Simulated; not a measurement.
The numbers below are computed, except where a source is named.
Question: Lv33+, configuration [Xe] 4f14 5d(3/2: 4, 5/2: 5) 5f(5/2: 5, 7/2: 0) 6s1 (not the ground configuration). Level of theory: Dirac Kohn-Sham, PBE, spin-unpolarised, spherical densities, finite nucleus; Fermi nuclear charge, rms radius 6.12 fm (estimated from 0.836 A^(1/3) + 0.57 fm) (a radial shooting solver on a logarithmic mesh with Libxc functionals). Some entries of the table are withheld. Estimate them.

orbital,occ.,eigenvalue (eV),<r^2> (bohr^2)
1s1/2,2,-211959.1,0.0001238
2s1/2,2,-44624.91,0.001744
2p1/2,2,-43698.48,0.001095
2p3/2,4,-30378.78,0.002242
3s1/2,2,-12769.18,0.01163
3p1/2,2,-12277.52,(1)
3p3/2,4,-9032.741,(2)
3d3/2,4,-8226.264,0.01165
3d5/2,6,-7698.788,0.01314
4s1/2,2,-4383.212,0.05204
4p1/2,2,-4133.682,0.05000
4p3/2,4,-3190.115,0.07331
4d3/2,4,-2794.867,0.06888
4d5/2,6,-2648.033,0.07527
4f5/2,6,-2133.446,(3)
4f7/2,8,-2089.308,(4)
5s1/2,2,-1830.552,0.1915
5p1/2,2,-1713.838,0.1952
5p3/2,4,-1416.432,0.2709
5d3/2,4,-1240.008,0.2878
5d5/2,5,-1195.362,0.3090
5f5/2,5,-978.4799,0.3381
6s1/2,1,(5),0.5851
5f7/2,0,-966.4080,0.3480

Answer: 
(1) 3p1/2 <r^2> (bohr^2): 0.01004
(2) 3p3/2 <r^2> (bohr^2): 0.01600
(3) 4f5/2 <r^2> (bohr^2): 0.06307
(4) 4f7/2 <r^2> (bohr^2): 0.06579
(5) 6s1/2 eigenvalue (eV): -967.7263

The run behind this needed 0.23 s on one thread (processor not recorded).
